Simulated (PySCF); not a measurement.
## A run, input to output

The script drives PySCF SCF with an in-house response code with single-precision fitted integrals, so total energies wander by about 1e-6 Eh between cycles (the fitting error itself is about 1e-3 Eh and cancels in differences); atoms count from 0. Pop asks for populations, which are stored and not printed; scf holds typed SCF options (damp: damping in the first 6 cycles, aux: fitting basis, conv: energy tolerance).

Tight-binding distances from s-block cations to their ligands are unreliable. Minimal and small split-valence bases are unfit for these properties; the numbers show how far off such a level is.

Job and coordinates (Å):

```
{"job": {"kind": "nmr", "basis": "pcseg-0", "pop": false, "xc": "B97-D", "solvent": "dichloromethane", "scf": {"level_shift": 0.1}}, "charge": 0, "multiplicity": 1}
O      2.025770    -1.730617     1.269059
S      1.596524    -2.671594     0.266209
O      2.574961    -3.333933    -0.513903
N      0.231538    -2.282956    -0.416947
S     -0.235833    -1.098129    -1.302156
O     -1.657821    -1.287926    -1.394398
O      0.156524     0.284394    -1.097365
C      0.201414    -1.447657    -3.103232
F      1.440779    -1.356608    -3.551534
F     -0.256158    -2.657812    -3.414473
F     -0.518571    -0.553788    -3.805867
C      0.893654    -4.184190     1.224059
F      1.380622    -5.297449     0.676351
F     -0.454697    -4.335812     1.139734
F      1.229341    -4.219154     2.504156
O     -0.241343     1.763607     1.192535
S      0.986054     2.011719     0.504966
O      0.885204     2.713117    -0.745497
N      2.114369     0.948443     0.574306
S      2.905436     0.058549    -0.434469
O      4.106562    -0.311123     0.225506
O      2.188317    -0.941866    -1.175012
C      3.414618     1.259896    -1.798116
F      2.454762     1.367423    -2.719056
F      3.659063     2.479647    -1.320840
F      4.515059     0.851520    -2.420600
C      1.818452     3.245525     1.649206
F      1.170039     4.404430     1.700078
F      3.070137     3.504133     1.261431
F      1.900892     2.768049     2.893397
O      0.747549     0.023162     2.705809
S     -0.432329    -0.708574     2.356984
O     -0.328820    -2.143568     2.403460
N     -1.275886    -0.469014     1.080470
S     -2.231972     0.725485     0.669855
O     -2.739325     1.461226     1.772084
O     -2.040354     1.407366    -0.582022
C     -3.753271    -0.392528     0.233305
F     -3.552026    -1.722234     0.498128
F     -4.806416    -0.060783     0.979278
F     -4.139622    -0.305518    -1.028661
C     -1.588893    -0.376142     3.809717
F     -2.815203    -0.820109     3.509372
F     -1.662217     0.879772     4.202879
F     -1.162615    -1.091187     4.853958
Na    -1.583630    -2.513733     0.631416
Na    -0.648421     2.101687    -1.833723
Na     2.556405    -0.221238     2.230226
```

Command:

```bash
OMP_NUM_THREADS=4 python large_run.py task.json out
```

Task: What does the program print?

Result: 
```
final grid: 479425 points
cycle   1  E = -5950.2314548153  dE =  1.639e+01  |g| = 3.659e+00  |ddm| = 1.004e+01
cycle   2  E = -5941.2620478948  dE =  8.969e+00  |g| = 7.777e+00  |ddm| = 1.692e+01
cycle   3  E = -5952.7322655994  dE = -1.147e+01  |g| = 1.401e+00  |ddm| = 1.072e+01
cycle   4  E = -5953.0975486334  dE = -3.653e-01  |g| = 5.545e-01  |ddm| = 2.410e+00
cycle   5  E = -5953.1518981799  dE = -5.435e-02  |g| = 1.546e-01  |ddm| = 7.450e-01
cycle   6  E = -5953.1566329142  dE = -4.735e-03  |g| = 5.272e-02  |ddm| = 2.434e-01
cycle   7  E = -5953.1570587930  dE = -4.259e-04  |g| = 2.188e-02  |ddm| = 9.589e-02
cycle   8  E = -5953.1571654220  dE = -1.066e-04  |g| = 7.141e-03  |ddm| = 2.972e-02
cycle   9  E = -5953.1571757418  dE = -1.032e-05  |g| = 3.405e-03  |ddm| = 1.063e-02
cycle  10  E = -5953.1571729431  dE =  2.799e-06  |g| = 6.694e-04  |ddm| = 5.310e-03
cycle  11  E = -5953.1571720975  dE =  8.456e-07  |g| = 3.180e-04  |ddm| = 1.233e-03
cycle  12  E = -5953.1571729199  dE = -8.224e-07  |g| = 1.042e-04  |ddm| = 3.991e-04
cycle  13  E = -5953.1571721803  dE =  7.396e-07  |g| = 4.606e-05  |ddm| = 1.500e-04
level shift removed, Fock matrix diagonalised once more
converged SCF energy = -5953.1571721803

GIAO shielding tensors (ppm)
atom      isotropic    diamagn.    paramagn.     s11        s22        s33       span
  0 O      147.739     404.415    -256.675    125.910    152.383    164.926     39.016
  1 S      246.861    1037.341    -790.479    126.922    166.225    447.437    320.515
  2 O      128.877     396.296    -267.419     74.928    134.332    177.371    102.443
  3 N      134.689     355.395    -220.706    118.539    130.088    155.440     36.901
  4 S      236.495    1036.425    -799.930    141.595    216.043    351.846    210.250
  5 O      166.228     398.942    -232.714    125.719    175.199    197.767     72.047
  6 O      144.088     398.945    -254.857    127.288    140.875    164.100     36.812
  7 C       64.592     250.185    -185.593     59.628     63.258     70.890     11.262
  8 F      262.159     469.765    -207.606    219.520    243.108    323.848    104.328
  9 F      272.687     470.090    -197.403    227.014    246.069    344.979    117.965
 10 F      280.257     470.755    -190.498    229.052    246.254    365.465    136.413
 11 C       62.044     251.400    -189.356     53.202     60.463     72.468     19.266
 12 F      260.176     462.994    -202.818    209.704    245.166    325.659    115.955
 13 F      274.428     476.599    -202.171    215.003    254.210    354.071    139.068
 14 F      258.614     467.984    -209.370    206.348    249.190    320.304    113.956
 15 O      132.781     403.707    -270.926    126.108    129.359    142.875     16.767
 16 S      259.835    1039.152    -779.317    166.534    218.483    394.488    227.954
 17 O      170.298     403.571    -233.273    131.927    163.423    215.546     83.619
 18 N      149.525     351.656    -202.131    142.582    145.339    160.653     18.071
 19 S      261.355    1038.445    -777.090    144.535    211.320    428.211    283.677
 20 O      159.280     397.057    -237.777    104.936    179.577    193.327     88.391
 21 O      125.127     407.411    -282.284     97.543    120.145    157.692     60.150
 22 C       65.691     254.114    -188.423     58.640     68.026     70.406     11.767
 23 F      269.139     474.802    -205.663    222.319    248.248    336.851    114.532
 24 F      264.995     472.832    -207.838    219.802    242.708    332.474    112.673
 25 F      271.839     463.885    -192.046    227.881    251.004    336.633    108.752
 26 C       65.531     258.906    -193.375     59.826     66.882     69.885     10.059
 27 F      281.668     467.164    -185.495    237.709    258.416    348.879    111.170
 28 F      272.908     471.183    -198.275    231.946    236.316    350.462    118.515
 29 F      281.360     473.182    -191.822    237.290    245.333    361.457    124.167
 30 O      152.807     407.119    -254.312    121.419    151.380    185.624     64.205
 31 S      255.271    1039.787    -784.515    146.722    214.139    404.953    258.232
 32 O      167.830     400.017    -232.187    126.169    173.634    203.688     77.519
 33 N      132.715     341.986    -209.271    119.121    131.049    147.976     28.855
 34 S      236.930    1036.391    -799.461    107.118    167.649    436.024    328.906
 35 O      132.337     397.231    -264.894     83.435    124.682    188.893    105.458
 36 O      129.537     402.383    -272.847    105.751    119.915    162.944     57.192
 37 C       60.687     250.054    -189.367     52.968     62.054     67.040     14.072
 38 F      281.954     474.769    -192.815    222.672    261.907    361.282    138.610
 39 F      262.544     463.691    -201.147    209.094    253.874    324.665    115.571
 40 F      258.654     469.286    -210.632    205.587    250.908    319.466    113.879
 41 C       65.694     258.809    -193.116     60.697     66.022     70.362      9.665
 42 F      273.869     475.451    -201.582    223.548    252.203    345.855    122.307
 43 F      264.243     472.305    -208.062    219.167    251.408    322.153    102.986
 44 F      275.422     466.536    -191.114    227.482    246.635    352.149    124.667
 45 Na     548.079     625.893     -77.813    532.709    546.671    564.859     32.150
 46 Na     566.933     624.281     -57.348    550.087    568.274    582.437     32.349
 47 Na     545.514     625.609     -80.095    538.641    545.643    552.258     13.618
```

The run took 30 s of wall time on 4 threads of Arm Neoverse V2 (shared host), peak memory 2.2 GiB.
